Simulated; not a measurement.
Reaction (isomerisation): `C=[C]1[Al]([CH3])[SiH]1F` → `F[C]1=C([SiH3])[CH2][AlH]1`

Program: an electronic-structure code. Geometries: PBE0-D4/def2-TZVP. ΔE: electronic, gas phase. CBS: MP2 limit from def2 TZ/QZ plus the TZ coupled-cluster correction, frozen cores. DFT in def2-TZVPP. B3LYP here is the variant with VWN-RPA as its local correlation; programs differ in this.

`C=[C]1[Al]([CH3])[SiH]1F`:

Cartesian coordinates in Å:
```
C -1.028 0.567 -1.626
C -1.124 0.546 -0.290
Al 0.297 -0.396 0.687
C 1.600 -1.802 0.356
Si -0.834 1.592 1.186
F -0.546 3.174 1.142
H -1.000 -0.346 -2.220
H -0.989 1.493 -2.203
H 1.161 -2.633 -0.201
H 2.010 -2.190 1.291
H 2.435 -1.407 -0.231
H -1.983 1.402 2.109
```

`F[C]1=C([SiH3])[CH2][AlH]1`:

```xyz
12

F     2.363    0.198    0.853
C     1.130   -0.313    0.867
C     0.161    0.058    0.003
Si    0.281    1.323   -1.369
C    -1.134   -0.716    0.281
Al   -0.083   -1.546    1.720
H    -0.739    2.381   -1.132
H     1.628    1.940   -1.447
H    -0.040    0.659   -2.661
H    -1.969   -0.060    0.543
H    -1.449   -1.329   -0.567
H    -0.150   -2.595    2.908
```

```tsv
level	ΔE (kJ/mol)	difference from CCSD(T)/CBS
PBE-D4	154.8	4.8
r2SCAN-D4	158.1	8.1
ωB97X-V	127.2	-22.8
ωB97M-V	136.1	-13.9
B2PLYP	149.3	-0.7
PBE	157.5	7.5
r2SCAN	158.6	8.6
PBE0	149.0	-1.0
B3LYP	150.6	0.6
HF/def2-TZVPP	120.3	-29.7
MP2/def2-TZVPP	147.5	-2.5
CCSD(T)/def2-TZVPP	144.0	-6.0
HF/def2-QZVPP	121.4	-28.6
MP2/def2-QZVPP	151.3	1.3
HF/CBS(def2)	121.6	-28.4
MP2/CBS(def2)	153.5	3.5
CCSD(T)/CBS	150.0	0
```

Largest T1 diagnostic among the species: 0.015.

The D4 term adds −4.4 kJ/mol with B3LYP and −2.2 kJ/mol with PBE0; it sums over pairs of atoms, weighted by their polarisabilities, and B3LYP, whose exchange is more repulsive, gets the larger term. From PBE to PBE0 (25 % exact exchange), in def2-TZVPP and without D4, ΔE moves by −8.5 kJ/mol.

CCSD(T)/CBS has its own doubt, a few kJ/mol and more with outer-core shells, so smaller differences from it don't rank the levels.

Wall times of runs on species here (12 atoms): PBE-D4/def2-TZVPP single point (2 runs), 2.7 to 3.2 s each; r2SCAN-D4/def2-TZVPP single point (2 runs), 4.3 to 6.5 s each; wB97X-V/def2-TZVPP single point (2 runs), 7.5 to 11 s each; wB97M-V/def2-TZVPP single point (2 runs), 9.5 to 15 s each; PBE0-D4/def2-TZVP relaxation (2 runs), 47 s to 2 min each; CCSD(T)/def2-TZVPP single point (2 runs), 4.5 to 4.6 min each. They ran on 4 threads of Arm Neoverse V2 or Intel Xeon 6975P-C. The hosts were shared with other jobs. The program was a development build.
